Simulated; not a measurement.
Breaking the B1–Br4 bond in BBrH2 (SMILES BBr) (multiplicity 1 held, fragments rigid). Energies count from the point at 1.903 Å.
Geometry at that point (charge 0, multiplicity 1):
```csv
atom,x (Å),y (Å),z (Å)
B,-0.8490,-1.2912,0.2112
H,-0.4717,-2.0737,1.0149
H,-1.8265,-1.4215,-0.4431
Br,0.1869,0.2843,-0.0465
```

```tsv
level	energy at R = 6.090 Å (kcal/mol)	cost
R-HF/cc-pVTZ	165.61	-
U-HF/cc-pVTZ	81.36	-
R-PBE/cc-pVTZ	124.13	×1
U-PBE/cc-pVTZ	109.50	-
R-r2SCAN/cc-pVTZ	131.10	×2
U-r2SCAN/cc-pVTZ	108.93	-
R-B3LYP/cc-pVTZ	130.83	×0.9
U-B3LYP/cc-pVTZ	107.11	-
R-wB97X-V/cc-pVTZ	164.37	×2
U-wB97X-V/cc-pVTZ	112.55	-
R-MP2/cc-pVTZ	142.80	-
U-MP2/cc-pVTZ	112.28	-
R-SCS-MP2/cc-pVTZ	135.51	-
U-SCS-MP2/cc-pVTZ	109.69	-
R-CCSD/cc-pVTZ	129.13	-
U-CCSD/cc-pVTZ	106.48	-
R-CCSD(T)/cc-pVTZ	20.15	×3
U-CCSD(T)/cc-pVTZ	109.34	-
CASSCF(6,4)/cc-pVTZ	93.00	-
SC-NEVPT2 on CASSCF(6,4)/cc-pVTZ	109.04	-
FIC-NEVPT4(SD) on CASSCF(6,4)/cc-pVTZ	108.28	-
FIC-MRCISD on CASSCF(6,4)/cc-pVTZ	106.19	-
FIC-MRCISD+Q on CASSCF(6,4)/cc-pVTZ	108.18	-
```

The rows run from 20.15 (R-CCSD(T)/cc-pVTZ) to 165.61 kcal/mol (R-HF/cc-pVTZ). In cc-pVTZ the value moves R-HF 165.61, R-MP2 142.80, R-CCSD 129.13, R-CCSD(T) 20.15, a shift of -145.46 from R-HF to R-CCSD(T). At this distance restricted coupled cluster fails: R-CCSD ends too high and R-CCSD(T) has turned over and fallen far too low, so neither value is the bond's true energy (U-CCSD(T) gives 109.34 and FIC-MRCISD+Q 108.18 kcal/mol). The 4 U-functionals in cc-pVTZ without D3 or D4 span 5.43, from U-B3LYP to U-wB97X-V.

Restricted levels (R-, RO-) in cc, def2 and unpolarised 6-31G sets keep to the state of the molecule at rest. U- levels take the lowest unrestricted solution at each point, which mixes spins at long bonds. Active spaces are followed from a long bond inwards. Curves can end on different states.

Correlated levels freeze the cores. Filled d and f shells under p-block atoms count as core.

Doubts at one or more of the structures used: a restricted determinant that unrestricted orbitals would lower (R-HF/cc-pVTZ, R-PBE/cc-pVTZ, R-r2SCAN/cc-pVTZ, R-B3LYP/cc-pVTZ, R-wB97X-V/cc-pVTZ, R-MP2/cc-pVTZ, R-SCS-MP2/cc-pVTZ, R-CCSD/cc-pVTZ, R-CCSD(T)/cc-pVTZ); a spin-contaminated determinant (U-HF/cc-pVTZ, U-PBE/cc-pVTZ, U-r2SCAN/cc-pVTZ, U-B3LYP/cc-pVTZ, U-wB97X-V/cc-pVTZ, U-MP2/cc-pVTZ, U-SCS-MP2/cc-pVTZ, U-CCSD/cc-pVTZ, U-CCSD(T)/cc-pVTZ); other coupled-cluster roots lie near (R-CCSD/cc-pVTZ, R-CCSD(T)/cc-pVTZ); T1 above 0.05 (R-CCSD/cc-pVTZ, R-CCSD(T)/cc-pVTZ); active orbitals that take no part (CASSCF(6,4)/cc-pVTZ, SC-NEVPT2 on CASSCF(6,4)/cc-pVTZ, FIC-NEVPT4(SD) on CASSCF(6,4)/cc-pVTZ, FIC-MRCISD on CASSCF(6,4)/cc-pVTZ, FIC-MRCISD+Q on CASSCF(6,4)/cc-pVTZ).

The values were computed with an electronic-structure code (Gaussian basis) for Hartree–Fock, density functionals and correlated methods. Values without a source in brackets are computed.

Costs are rough ratios of core time to R-PBE/cc-pVTZ (about 1.7 s over the structures, on one shared machine); a dash marks a level with no comparable run of its own.

The program is a code for electronic structure.
